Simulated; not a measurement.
Reactions of C4H5F, SMILES `CC1(F)C=C1`.

Program: an electronic-structure code. Geometries: PBE0-D4/def2-TZVP. ΔE: electronic, gas phase. CBS: MP2 limit from def2 TZ/QZ plus the TZ coupled-cluster correction, frozen cores. This one scheme is used for every species. Each species was taken in one conformer, which may not be the lowest.

(1) Order these by ΔE at CCSD(T)/CBS, lowest first. (An estimate is asked.)
A. `CC1(F)C=C1` + NH₃ → `NC1(F)C=C1` + CH₄
B. `CC1(F)C=C1` → `FC1=CCC1`
C. `CC1(F)C=C1` + `OCO` → `COCO` + `FC1C=C1`
D. `CC1(F)C=C1` + `NB(N)O` → `COB(N)N` + `FC1C=C1`

Largest T1 diagnostic: 0.011, for `FC1=CCC1`.

Answers

(1) B (-74.1 kJ/mol), A (+13.0 kJ/mol), C (+61.1 kJ/mol), D (+70.3 kJ/mol).

Wall times of runs on species here: PBE0-D4/def2-TZVP vibrational analysis (8 runs), 1.7 s to 5 min each. They ran on 2 to 4 threads of various AMD EPYC and Arm Neoverse processors (where recorded). Some shared hosts; development build.
